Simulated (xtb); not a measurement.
xtb input (GFN1-xTB):

```bash
xtb mol.xyz --gfn 1 --opt tight --chrg 0 --uhf 0
```
mol.xyz:
```
2

Cs    -0.00000000    -0.00000000    -2.36930431
Cs     0.00000000     0.00000000     2.36930431
```

End of the output:

```
         :::::::::::::::::::::::::::::::::::::::::::::::::::::
         ::                     SUMMARY                     ::
         :::::::::::::::::::::::::::::::::::::::::::::::::::::
         :: total energy              -0.632720948709 Eh    ::
         :: gradient norm              0.000001436125 Eh/a0 ::
         :: HOMO-LUMO gap              2.493478997661 eV    ::
         ::.................................................::
         :: SCC energy                -0.633694355669 Eh    ::
         :: -> electrostatic           0.001558339156 Eh    ::
         :: repulsion energy           0.001088498228 Eh    ::
         :: dispersion energy         -0.000115091268 Eh    ::
         :: halogen bond corr.         0.000000000000 Eh    ::
         :: add. restraining           0.000000000000 Eh    ::
         :: total charge               0.000000000000 e     ::
         :::::::::::::::::::::::::::::::::::::::::::::::::::::

           -------------------------------------------------
          |                Property Printout                |
           -------------------------------------------------

    * Orbital Energies and Occupations

         #    Occupation            Energy/Eh            Energy/eV
      -------------------------------------------------------------
         1        2.0000           -0.3296480              -8.9702 (HOMO)
         2                         -0.2380143              -6.4767 (LUMO)
         3                         -0.2380143              -6.4767
         4                         -0.2177553              -5.9254
         5                         -0.1478941              -4.0244
         6                          0.0833229               2.2673
         7                          0.0833229               2.2673
         8                          2.4129526              65.6598
      -------------------------------------------------------------
                  HL-Gap            0.0916337 Eh            2.4935 eV
             Fermi-level           -0.2838311 Eh           -7.7234 eV

  Mulliken/CM5 charges         n(s)   n(p)   n(d)
     1Cs   -0.00000 -0.00000   0.829  0.171  0.000
     2Cs    0.00000  0.00000   0.829  0.171  0.000

Wiberg/Mayer (AO) data.
largest (>0.10) Wiberg bond orders for each atom

 ---------------------------------------------------------------------------
     #   Z sym  total        # sym  WBO       # sym  WBO       # sym  WBO
 ---------------------------------------------------------------------------
     1  55 Cs   1.000 --     2 Cs   1.000
     2  55 Cs   1.000 --     1 Cs   1.000
 ---------------------------------------------------------------------------

Topologies differ in total number of bonds
Writing topology from bond orders to xtbtopo.mol

 dipole moment from electron density (au)
     X       Y       Z
  -0.0000  -0.0000   0.0000  total (Debye):    0.000

           -------------------------------------------------
          |                Geometry Summary                 |
           -------------------------------------------------

      molecular mass/u    :      265.8109039
   center of mass at/Å    :        0.0000000       0.0000000       0.0000000
  moments of inertia/u·Å² :        0.0000000E+00   0.1187632E+04   0.1187632E+04
rotational constants/cm⁻¹ :             Infinity   0.1419432E-01   0.1419432E-01

 * 1 selected distances

     #   Z          #   Z                                           value/Å
     0   0          0   0                                         0.0000000 (max)

 * 0 distinct bonds (by element types)

   Z      Z             #   av. dist./Å        max./Å        min./Å

optimized geometry written to: xtbopt.xyz

           -------------------------------------------------
          | TOTAL ENERGY               -0.632720948709 Eh   |
          | GRADIENT NORM               0.000001436125 Eh/α |
          | HOMO-LUMO GAP               2.493478997661 eV   |
           -------------------------------------------------

------------------------------------------------------------------------
------------------------------------------------------------------------
 total:
 SCF:
 ANC optimizer:
Note: The following floating-point exceptions are signalling: IEEE_DIVIDE_BY_ZERO IEEE_DENORMAL
normal termination of xtb
```
